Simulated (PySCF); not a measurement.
Input for PySCF:
```python
from pyscf import gto, scf, dft

mol = gto.M(
    atom='''
O    -0.00000000   -0.00000000   -0.88835384
Si    0.00000000    0.00000000    0.64027396
H    -0.00000000   -0.00000000   -1.85700467
''',
    basis='pcseg-1',
    charge=1,
    verbose=4,
)

mf = dft.RKS(mol)
mf.xc = 'pbe'
mf.kernel()
```

Question: What HOMO-LUMO gap does PBE/pcseg-1 run with PySCF give?

Answer: 5.92 eV

Question: What Mulliken (on the basis functions themselves) charges in atom order does PBE/pcseg-1 give?

Answer: O1 -0.26, Si2 0.96, H3 0.30

Question: Predict the HOMO energy from PBE/pcseg-1.

Answer: -15.53 eV

Question: Estimate the number of basis functions that PBE/pcseg-1 returns for this input.

Answer: 37

Question: Estimate the nuclear repulsion energy that PBE/pcseg-1 returns for this input.

Answer: 46.1090 Eh
